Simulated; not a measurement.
The numbers below are computed, except where a source is named.
All-electron atom: Dy in [Xe] 4f10 6s2 (the NIST ground configuration). Level of theory: scalar-relativistic Kohn-Sham, PBE, spin-unpolarised, spherical densities, finite nucleus; Fermi nuclear charge, rms radius 5.2218 fm (a radial shooting solver on a logarithmic mesh with Libxc functionals).

Normalised radial functions P(r) = r R(r), r in bohr:

```
   r/bohr * 4d, o 5p (the largest magnitude, 1.42, reaches the edge; | marks zero, & curves that meet)
 0.003581                             &
 0.004892                             &
 0.006683                             &
  0.00913                             *o
  0.01237                             *o
   0.0169                             * o
  0.02309                             |* o
  0.03155                             | * o
   0.0431                             |   &
  0.05888                             |   o  *
   0.0798                             |o        *
    0.109                           o |             *
   0.1489                        o    |              *
   0.2035                        o    |        *
    0.278                         *   |o
   0.3798         *                   |       o
   0.5147  *                          |       o
   0.7031      *                    o |
   0.9606                &            |
    1.312           o            *    |
    1.793               o            *|
     2.43                     o       *
    3.319                          o  *
    4.535                            o*
    6.195                             &
    8.464                             &
    11.56                             &
```

4d: eigenvalue -153.02 eV, 1 radial node at r = 0.256 bohr, <r> = 0.610 bohr, 90 % of the charge inside 0.917 bohr. 5p: eigenvalue -25.353 eV, 3 radial nodes at r = 0.0911, 0.267, 0.674 bohr, <r> = 1.55 bohr, 90 % of the charge inside 2.28 bohr.

The calculation behind this took 0.14 s (wall time) on one thread (processor not recorded).
